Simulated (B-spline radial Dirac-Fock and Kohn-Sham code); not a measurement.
**Electron momentum distribution of Rf⁸⁸⁺: Compton profiles**

System: the Rf⁸⁸⁺ ion in the configuration 1s2 2s2 2p6 3s2 3p4 (predicted ground configuration).

The run's input, task.json:

```json
{"items": [{
  "Z": 104,
  "q": 88,
  "cfg": [[1, 0, 2], [2, 0, 2], [2, 1, 6], [3, 0, 2], [3, 1, 4]],
  "A": 267,
  "rrms": 5.9532,
  "do": ["scatter"],
  "s": [0.0, 0.05, 0.07, 0.08, 0.1, 0.12, 0.15, 0.19, 0.24, 0.3, 0.37, 0.46, 0.57, 0.7, 0.87, 1.08, 1.34, 1.67, 2.07, 2.57, 3.19, 3.96, 4.92],
  "pz": [0, 0.1, 0.2, 0.3, 0.4, 0.5, 0.6, 0.8, 1.0, 1.2, 1.4, 1.6, 1.8, 2.0, 2.5, 3.0, 4.0, 5.0, 7.0, 10.0, 15.0, 20.0, 30.0, 40.0, 60.0, 100.0],
  "hv_scatter": [5000, 8047.8, 10000, 17479.3, 20000, 30000, 100000, 200000]
}]}
```

Run with: `python xray_run.py task.json out`

Model: the impulse approximation on Dirac-Fock densities. Program: an atomic code on a B-spline grid. pz is in atomic units of momentum; subshell profiles are per electron, for a selection of subshells; open shells are spread over both j values by their weights.

```
 pz   J total  J 1s1/2   J 2s1/2   J 3p3/2
  0    0.3291  0.00602    0.0217    0.0293
  1    0.3281  0.00602    0.0216    0.0293
1.2    0.3277  0.00602    0.0216    0.0293
1.4    0.3272  0.00602    0.0216    0.0293
1.6    0.3266  0.00602    0.0216    0.0293
1.8    0.3260  0.00602    0.0215    0.0293
  2    0.3252  0.00602    0.0215    0.0293
2.5    0.3231  0.00601    0.0214    0.0293
  3    0.3205  0.00601    0.0213    0.0292
  4    0.3139  0.00600    0.0210    0.0291
  5    0.3056  0.00599    0.0206    0.0287
  7    0.2846  0.00596    0.0197    0.0274
 10    0.2455  0.00591    0.0178    0.0235
 15    0.1788  0.00577    0.0140    0.0138
 20    0.1300  0.00559    0.0101   0.00595
 30   0.08014  0.00511   0.00424   0.00167
 40   0.05219  0.00454   0.00153   0.00155
 60   0.02221  0.00336  0.000517  0.000670
100  0.006309  0.00163  0.000406  6.68e-05
```

J(0) = 0.3291. The 3s1/2 subshell gives the largest part, 27 %.

Mean momentum ⟨p⟩ by subshell (a.u.): 1s1/2 145, 2s1/2 51.8, 2p1/2 66.1, 2p3/2 48.4, 3s1/2 26.8, 3p1/2 31.5, 3p3/2 26.4.

Values without a named source are computed, but for edge energies of neutral atoms, which are taken from tables.
